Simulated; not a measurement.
Computed with an electronic-structure code on PBE0-D4/def2-TZVP structures; ΔE is electronic, products minus reactants. CCSD(T)/CBS is the MP2 limit (def2-TZVPP, def2-QZVPP) plus CCSD(T) − MP2 in def2-TZVPP, frozen cores. DFT in def2-TZVPP. One conformer a species, not always the lowest.

`CBCBC` + `C#CCCC` → `CC#CCCC` + `BCBC`  (formal exchange of groups at a C–B bond)

Question: Is it downhill or uphill in electronic energy at CCSD(T)/CBS, and by how much? (Estimate.)

Answer: the program gave: Uphill: ΔE = +8.1 kcal/mol.

Question: What do these levels give: B2PLYP, BLYP, PBE0, r2SCANh, CAM-B3LYP, HF/def2-QZVPP? (Best estimate.)

Answer: the program gave: B2PLYP 7.4, BLYP 7.4, PBE0 7.1, r2SCANh 7.8, CAM-B3LYP 7.4, HF/def2-QZVPP 6.3 kcal/mol.

Largest T1 diagnostic among the species: 0.011.

At CCSD(T), def2-SVP lies −1.6 kcal/mol from the extrapolated value and def2-TZVPP −0.2 kcal/mol. Leaving LDA and LC-ωPBE aside and taking each functional with its dispersion term where it has one, the values, not all of them listed here, spread over 1.3 kcal/mol, from BHLYP-D4 to B97M-V. In def2-TZVPP, CCSD(T) changes the Hartree–Fock value by +1.6 kcal/mol (the triples alone add +0.1 kcal/mol) and MP2 changes it by +1.1 kcal/mol.

Wall times of runs on species here: CCSD(T)/def2-TZVPP single point (4 runs), 16 s to 8.6 min each. They ran on 2 to 4 threads of various AMD EPYC, Arm Neoverse and Intel Xeon processors, plus one NVIDIA H100 GPU for one of the runs. Shared hosts and GPUs; development build.
